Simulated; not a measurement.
Values are calculated unless marked as measured or tabulated.
Species: Rf8+. Configuration: [Rn] 5f10.

Level of theory: scalar-relativistic Kohn-Sham, PBE, spin-polarised, spherical densities, finite nucleus; open shells are filled with parallel spins first (spin-orbit coupling, left out, can overturn this in heavy ions); Fermi nuclear charge, rms radius 5.95 fm (estimated from 0.836 A^(1/3) + 0.57 fm) (a radial shooting solver on a logarithmic mesh with Libxc functionals).

Energy parts (hartree):
| part | energy |
|---|---|
| total | -38444.0527 |
| kinetic | 48087.6765 |
| electron-nucleus | -99508.8065 |
| Hartree | 13564.5659 |
| exchange-correlation | -587.4886 |

Orbitals (lengths in bohr, moments of r in powers of bohr; <r^-3> diverges for s and p1/2):
| orbital | occ. | eigenvalue (hartree) | <1/r> | <r^-3> |
|---|---|---|---|---|
| 1s up | 1 | -5798.127 | 156.3 | - |
| 1s down | 1 | -5798.127 | 156.3 | - |
| 2s up | 1 | -1143.286 | 36.92 | - |
| 2s down | 1 | -1143.285 | 36.92 | - |
| 2p up | 3 | -901.9485 | 28.35 | 81660 |
| 2p down | 3 | -901.9472 | 28.35 | 81660 |
| 3s up | 1 | -303.2276 | 13.40 | - |
| 3s down | 1 | -303.1969 | 13.40 | - |
| 3p up | 3 | -238.0062 | 11.05 | 20810 |
| 3p down | 3 | -237.9728 | 11.05 | 20810 |
| 3d up | 5 | -191.9208 | 10.07 | 2028 |
| 3d down | 5 | -191.8941 | 10.07 | 2028 |
| 4s up | 1 | -86.15043 | 5.876 | - |
| 4s down | 1 | -86.13118 | 5.875 | - |
| 4p up | 3 | -64.95548 | 4.965 | 5835 |
| 4p down | 3 | -64.93980 | 4.965 | 5834 |
| 4d up | 5 | -47.38907 | 4.468 | 530.3 |
| 4d down | 5 | -47.37115 | 4.468 | 530.2 |
| 4f up | 7 | -30.10689 | 4.126 | 123.5 |
| 4f down | 7 | -30.07783 | 4.126 | 123.5 |
| 5s up | 1 | -24.05958 | 2.748 | - |
| 5s down | 1 | -23.97294 | 2.754 | - |
| 5p up | 3 | -17.14945 | 2.314 | 1573 |
| 5p down | 3 | -17.04212 | 2.318 | 1580 |
| 5d up | 5 | -10.95248 | 1.969 | 123.9 |
| 5d down | 5 | -10.83499 | 1.971 | 124.3 |
| 5f up | 7 | -5.17004 | 1.531 | 19.46 |
| 5f down | 3 | -5.05730 | 1.526 | 19.35 |
| 6s up | 1 | -7.11611 | 1.252 | - |
| 6s down | 1 | -7.03036 | 1.244 | - |
| 6p up | 3 | -5.20941 | 1.019 | 334.3 |
| 6p down | 3 | -5.15046 | 1.010 | 326.9 |

The highest occupied level is 5f down at -137.62 eV. Spin moment in Bohr magnetons: 4. The spin density at the nucleus is -22.4 e/bohr^3 (1s 0.1, 2s -5.8, 3s -40.3, 4s 37.2, 5s -109.8, 6s 96.3). The electron density at the nucleus is 1.951e+07 e/bohr^3 (large components only). Summed over all electrons, <r^2> = 33.58 bohr^2, which gives a Langevin (diamagnetic) susceptibility term of -26.6 x 10^-6 cm^3/mol.

Time and hardware: the run behind this took 0.33 s on one thread (processor not recorded).
